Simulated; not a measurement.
These are B3LYP-D3(BJ)/def2-TZVP values and carry that method's errors. In this run the bonds changed from the drawn structure [SiH3]C1=[SiH]C1. No frequencies were computed at this level; a stability line speaks of the orbitals, not of the geometry.

Input:
```yaml
crystal:
  periodic: [false, false, false]
  atoms:
    - { symbol: Si, position_ang: [-1.533384, 0.178512, -0.121024] }
    - { symbol: C, position_ang: [0.137844, -0.052479, 0.373039] }
    - { symbol: Si, position_ang: [1.331252, 1.076826, 0.797587] }
    - { symbol: C, position_ang: [1.040499, -1.085503, 0.068125] }
    - { symbol: H, position_ang: [-1.626794, 0.495724, -1.567288] }
    - { symbol: H, position_ang: [-2.353126, -1.026587, 0.15563] }
    - { symbol: H, position_ang: [-2.13527, 1.312112, 0.625863] }
    - { symbol: H, position_ang: [1.971506, 1.695611, -0.386927] }
    - { symbol: H, position_ang: [1.534516, -1.587991, 0.893307] }
    - { symbol: H, position_ang: [1.632956, -1.006227, -0.838313] }
basis:
  gaussian: { orbitals: def2-tzvp }
hamiltonian:
  xc: b3lyp
  dispersion: d3bj
relax:
  max_steps: 150
```

Output:

```
[...]
these checks for a lower state are left out or cut short: starts, cluster_reference, orbital_swaps, neighbouring_geometries, increment
1146 factors; their error is unknown
mean field -17926.79349397 eV, -658.7975096864 hartree, gradient 7.9e-5 eV, S^2 0.000000; 0 other end points of the search recorded, 0 dependent functions left out
reference -17926.79377886 eV, -658.7975201558 hartree; 23, 23 occupied and 149, 149 virtual orbitals, 1146 factors
relax step   7: F+E_penalty+E_count = -17927.26339028 eV  Δ(F+E_penalty+E_count) = -1.619e-1 eV  max|allowed force component| = 8.861e-1 eV/Å  Δτ_max = 0.2000 Å  (32 SCF iters, accepted)
these checks for a lower state are left out or cut short: starts, cluster_reference, orbital_swaps, neighbouring_geometries, increment
1146 factors; their error is unknown
mean field -17926.88453894 eV, -658.8008555274 hartree, gradient 2.1e-5 eV, S^2 0.000000; 0 other end points of the search recorded, 0 dependent functions left out
reference -17926.88482219 eV, -658.8008659364 hartree; 23, 23 occupied and 149, 149 virtual orbitals, 1146 factors
relax step   8: F+E_penalty+E_count = -17927.35601609 eV  Δ(F+E_penalty+E_count) = -9.263e-2 eV  max|allowed force component| = 1.294e0 eV/Å  Δτ_max = 0.1945 Å  (32 SCF iters, accepted)
these checks for a lower state are left out or cut short: starts, cluster_reference, orbital_swaps, neighbouring_geometries, increment
1146 factors; their error is unknown
mean field evaluation 96: about -17926.9277 eV, gradient 2.6e-5 eV
mean field -17926.92772362 eV, -658.8024425350 hartree, gradient 2.6e-5 eV, S^2 0.000000; 0 other end points of the search recorded, 0 dependent functions left out
reference -17926.92800456 eV, -658.8024528592 hartree; 23, 23 occupied and 149, 149 virtual orbitals, 1146 factors
relax step   9: F+E_penalty+E_count = -17927.39738639 eV  Δ(F+E_penalty+E_count) = -4.137e-2 eV  max|allowed force component| = 5.097e-1 eV/Å  Δτ_max = 0.2000 Å  (36 SCF iters, accepted)
these checks for a lower state are left out or cut short: starts, cluster_reference, orbital_swaps, neighbouring_geometries, increment
1146 factors; their error is unknown
mean field -17926.95389512 eV, -658.8034043199 hartree, gradient 2.7e-5 eV, S^2 0.000000; 0 other end points of the search recorded, 0 dependent functions left out
reference -17926.95417642 eV, -658.8034146575 hartree; 23, 23 occupied and 149, 149 virtual orbitals, 1146 factors
relax step  10: F+E_penalty+E_count = -17927.42292363 eV  Δ(F+E_penalty+E_count) = -2.554e-2 eV  max|allowed force component| = 3.039e-1 eV/Å  Δτ_max = 0.1061 Å  (32 SCF iters, accepted)
these checks for a lower state are left out or cut short: starts, cluster_reference, orbital_swaps, neighbouring_geometries, increment
1146 factors; their error is unknown
mean field -17926.96036167 eV, -658.8036419613 hartree, gradient 2.3e-5 eV, S^2 0.000000; 0 other end points of the search recorded, 0 dependent functions left out
reference -17926.96064678 eV, -658.8036524388 hartree; 23, 23 occupied and 149, 149 virtual orbitals, 1146 factors
relax step  11: F+E_penalty+E_count = -17927.43289350 eV  Δ(F+E_penalty+E_count) = -9.970e-3 eV  max|allowed force component| = 3.090e-1 eV/Å  Δτ_max = 0.2000 Å  (37 SCF iters, accepted)
these checks for a lower state are left out or cut short: starts, cluster_reference, orbital_swaps, neighbouring_geometries, increment
1146 factors; their error is unknown
mean field -17926.95815836 eV, -658.8035609909 hartree, gradient 2.4e-5 eV, S^2 0.000000; 0 other end points of the search recorded, 0 dependent functions left out
reference -17926.95844206 eV, -658.8035714168 hartree; 23, 23 occupied and 149, 149 virtual orbitals, 1146 factors
relax step  12: F+E_penalty+E_count = -17927.42958919 eV  Δ(F+E_penalty+E_count) = +3.304e-3 eV  max|allowed force component| = 3.933e-1 eV/Å  Δτ_max = 0.1993 Å  (36 SCF iters, rejected (line search))
these checks for a lower state are left out or cut short: starts, cluster_reference, orbital_swaps, neighbouring_geometries, increment
1146 factors; their error is unknown
mean field -17926.97754005 eV, -658.8042732551 hartree, gradient 2.3e-5 eV, S^2 0.000000; 0 other end points of the search recorded, 0 dependent functions left out
reference -17926.97782529 eV, -658.8042837375 hartree; 23, 23 occupied and 149, 149 virtual orbitals, 1146 factors
relax step  13: F+E_penalty+E_count = -17927.44816077 eV  Δ(F+E_penalty+E_count) = -1.527e-2 eV  max|allowed force component| = 8.200e-2 eV/Å  Δτ_max = 0.0989 Å  (32 SCF iters, accepted)
these checks for a lower state are left out or cut short: starts, cluster_reference, orbital_swaps, neighbouring_geometries, increment
1146 factors; their error is unknown
mean field evaluation 128: about -17926.8885 eV, gradient 3.8e0 eV
mean field -17926.97759579 eV, -658.8042753035 hartree, gradient 1.8e-5 eV, S^2 0.000000; 0 other end points of the search recorded, 0 dependent functions left out
reference -17926.97788024 eV, -658.8042857566 hartree; 23, 23 occupied and 149, 149 virtual orbitals, 1146 factors
relax step  14: F+E_penalty+E_count = -17927.44870590 eV  Δ(F+E_penalty+E_count) = -5.451e-4 eV  max|allowed force component| = 1.285e-1 eV/Å  Δτ_max = 0.0884 Å  (32 SCF iters, accepted)
these checks for a lower state are left out or cut short: starts, cluster_reference, orbital_swaps, neighbouring_geometries, increment
1146 factors; their error is unknown
mean field -17926.97731184 eV, -658.8042648684 hartree, gradient 2.6e-5 eV, S^2 0.000000; 0 other end points of the search recorded, 0 dependent functions left out
reference -17926.97759529 eV, -658.8042752849 hartree; 23, 23 occupied and 149, 149 virtual orbitals, 1146 factors
relax step  15: F+E_penalty+E_count = -17927.44845226 eV  Δ(F+E_penalty+E_count) = +2.536e-4 eV  max|allowed force component| = 1.228e-1 eV/Å  Δτ_max = 0.0803 Å  (31 SCF iters, rejected (line search))
these checks for a lower state are left out or cut short: starts, cluster_reference, orbital_swaps, neighbouring_geometries, increment
1146 factors; their error is unknown
mean field -17926.97978204 eV, -658.8043556468 hartree, gradient 2.3e-5 eV, S^2 0.000000; 0 other end points of the search recorded, 0 dependent functions left out
reference -17926.98006594 eV, -658.8043660799 hartree; 23, 23 occupied and 149, 149 virtual orbitals, 1146 factors
relax step  16: F+E_penalty+E_count = -17927.45067634 eV  Δ(F+E_penalty+E_count) = -1.970e-3 eV  max|allowed force component| = 3.712e-2 eV/Å  Δτ_max = 0.0393 Å  (32 SCF iters, accepted)
these checks for a lower state are left out or cut short: starts, cluster_reference, orbital_swaps, neighbouring_geometries, increment
1146 factors; their error is unknown
mean field -17926.97997349 eV, -658.8043626824 hartree, gradient 2.4e-5 eV, S^2 0.000000; 0 other end points of the search recorded, 0 dependent functions left out
reference -17926.98025753 eV, -658.8043731205 hartree; 23, 23 occupied and 149, 149 virtual orbitals, 1146 factors
relax step  17: F+E_penalty+E_count = -17927.45079029 eV  Δ(F+E_penalty+E_count) = -1.139e-4 eV  max|allowed force component| = 2.662e-2 eV/Å  Δτ_max = 0.0055 Å  (33 SCF iters, accepted)
these checks for a lower state are left out or cut short: starts, cluster_reference, orbital_swaps, neighbouring_geometries, increment
1146 factors; their error is unknown
mean field evaluation 160: about -17926.9800 eV, gradient 3.5e-3 eV
mean field -17926.98002785 eV, -658.8043646799 hartree, gradient 2.3e-5 eV, S^2 0.000000; 0 other end points of the search recorded, 0 dependent functions left out
reference -17926.98031190 eV, -658.8043751185 hartree; 23, 23 occupied and 149, 149 virtual orbitals, 1146 factors
relax step  18: F+E_penalty+E_count = -17927.45091119 eV  Δ(F+E_penalty+E_count) = -1.209e-4 eV  max|allowed force component| = 9.054e-3 eV/Å  Δτ_max = 0.0071 Å  (32 SCF iters, accepted)
these checks for a lower state are left out or cut short: starts, cluster_reference, orbital_swaps, neighbouring_geometries, increment
1146 factors; their error is unknown
mean field -17926.98008474 eV, -658.8043667705 hartree, gradient 2.3e-5 eV, S^2 0.000000; 0 other end points of the search recorded, 0 dependent functions left out
reference -17926.98036883 eV, -658.8043772109 hartree; 23, 23 occupied and 149, 149 virtual orbitals, 1146 factors
relax step  19: F+E_penalty+E_count = -17927.45103335 eV  Δ(F+E_penalty+E_count) = -1.222e-4 eV  max|allowed force component| = 1.693e-2 eV/Å  Δτ_max = 0.0146 Å  (32 SCF iters, accepted)
these checks for a lower state are left out or cut short: starts, cluster_reference, orbital_swaps, neighbouring_geometries, increment
1146 factors; their error is unknown
mean field -17926.98012563 eV, -658.8043682732 hartree, gradient 2.3e-5 eV, S^2 0.000000; 0 other end points of the search recorded, 0 dependent functions left out
reference -17926.98040977 eV, -658.8043787152 hartree; 23, 23 occupied and 149, 149 virtual orbitals, 1146 factors
relax step  20: F+E_penalty+E_count = -17927.45111643 eV  Δ(F+E_penalty+E_count) = -8.308e-5 eV  max|allowed force component| = 1.982e-2 eV/Å  Δτ_max = 0.0161 Å  (32 SCF iters, accepted)
these checks for a lower state are left out or cut short: starts, cluster_reference, orbital_swaps, neighbouring_geometries, increment
1146 factors; their error is unknown
mean field -17926.98019058 eV, -658.8043706602 hartree, gradient 2.3e-5 eV, S^2 0.000000; 0 other end points of the search recorded, 0 dependent functions left out
reference -17926.98047474 eV, -658.8043811028 hartree; 23, 23 occupied and 149, 149 virtual orbitals, 1146 factors
relax step  21: F+E_penalty+E_count = -17927.45118935 eV  Δ(F+E_penalty+E_count) = -7.292e-5 eV  max|allowed force component| = 1.944e-2 eV/Å  Δτ_max = 0.0180 Å  (32 SCF iters, accepted)
these checks for a lower state are left out or cut short: starts, cluster_reference, orbital_swaps, neighbouring_geometries, increment
1146 factors; their error is unknown
mean field -17926.98025056 eV, -658.8043728645 hartree, gradient 2.3e-5 eV, S^2 0.000000; 0 other end points of the search recorded, 0 dependent functions left out
reference -17926.98053470 eV, -658.8043833065 hartree; 23, 23 occupied and 149, 149 virtual orbitals, 1146 factors
relax step  22: F+E_penalty+E_count = -17927.45124076 eV  Δ(F+E_penalty+E_count) = -5.141e-5 eV  max|allowed force component| = 1.945e-2 eV/Å  Δτ_max = 0.0134 Å  (32 SCF iters, accepted)
these checks for a lower state are left out or cut short: starts, cluster_reference, orbital_swaps, neighbouring_geometries, increment
1146 factors; their error is unknown
mean field evaluation 192: about -17926.9342 eV, gradient 3.4e-3 eV
mean field -17926.98034958 eV, -658.8043765033 hartree, gradient 2.3e-5 eV, S^2 0.000000; 0 other end points of the search recorded, 0 dependent functions left out
reference -17926.98063368 eV, -658.8043869438 hartree; 23, 23 occupied and 149, 149 virtual orbitals, 1146 factors
relax step  23: F+E_penalty+E_count = -17927.45126979 eV  Δ(F+E_penalty+E_count) = -2.903e-5 eV  max|allowed force component| = 1.361e-2 eV/Å  Δτ_max = 0.0103 Å  (32 SCF iters, accepted)
these checks for a lower state are left out or cut short: starts, cluster_reference, orbital_swaps, neighbouring_geometries, increment
1146 factors; their error is unknown
mean field -17926.98035893 eV, -658.8043768469 hartree, gradient 2.3e-5 eV, S^2 0.000000; 0 other end points of the search recorded, 0 dependent functions left out
reference -17926.98064299 eV, -658.8043872859 hartree; 23, 23 occupied and 149, 149 virtual orbitals, 1146 factors
relax step  24: F+E_penalty+E_count = -17927.45126568 eV  Δ(F+E_penalty+E_count) = +4.108e-6 eV  max|allowed force component| = 2.092e-2 eV/Å  Δτ_max = 0.0059 Å  (32 SCF iters, rejected (line search))
these checks for a lower state are left out or cut short: starts, cluster_reference, orbital_swaps, neighbouring_geometries, increment
1146 factors; their error is unknown
mean field -17926.98034757 eV, -658.8043764295 hartree, gradient 2.3e-5 eV, S^2 0.000000; 0 other end points of the search recorded, 0 dependent functions left out
reference -17926.98063164 eV, -658.8043868690 hartree; 23, 23 occupied and 149, 149 virtual orbitals, 1146 factors
relax step  25: F+E_penalty+E_count = -17927.45128369 eV  Δ(F+E_penalty+E_count) = -1.390e-5 eV  max|allowed force component| = 3.863e-3 eV/Å  Δτ_max = 0.0030 Å  (34 SCF iters, accepted)
1146 factors; their error is unknown
mean field evaluation 224: about -17926.9803 eV, gradient 5.8e-2 eV
mean field -17926.98034757 eV, -658.8043764295 hartree, gradient 6.1e-5 eV, S^2 0.000000; 1 other end points of the search recorded, 0 dependent functions left out
reference -17926.98063164 eV, -658.8043868690 hartree; 23, 23 occupied and 149, 149 virtual orbitals, 1146 factors
Total energy: -17927.45156776 eV, -658.8216934522 hartree
Atom 0 at    -1.560721     0.101203    -0.057125 Å, force    -0.001550     0.002438     0.002124 eV/Å
Atom 1 at     0.310970     0.196766    -0.014304 Å, force    -0.001791    -0.000718    -0.000787 eV/Å
Atom 2 at     1.158658     1.885341    -0.178216 Å, force     0.001816    -0.003863    -0.000052 eV/Å
Atom 3 at     1.034687    -0.927653     0.136922 Å, force     0.001216     0.000908    -0.000842 eV/Å
Atom 4 at    -2.071378     0.638162    -1.341443 Å, force    -0.000546     0.000365    -0.001246 eV/Å
Atom 5 at    -2.006815    -1.306075     0.094976 Å, force     0.002031    -0.000034    -0.000370 eV/Å
Atom 6 at    -2.139933     0.917241     1.037053 Å, force    -0.001189    -0.000097     0.000313 eV/Å
Atom 7 at     2.572645     1.315376    -0.081963 Å, force    -0.000460     0.000200     0.000153 eV/Å
Atom 8 at     0.581112    -1.913248     0.239192 Å, force     0.001001    -0.000964     0.000143 eV/Å
Atom 9 at     2.120774    -0.907115     0.164907 Å, force    -0.000529     0.001764     0.000565 eV/Å
Dipole moment:     0.104897    -0.309340     0.037694 e Å
```

Cost: around 2.3 core-minutes (rough).
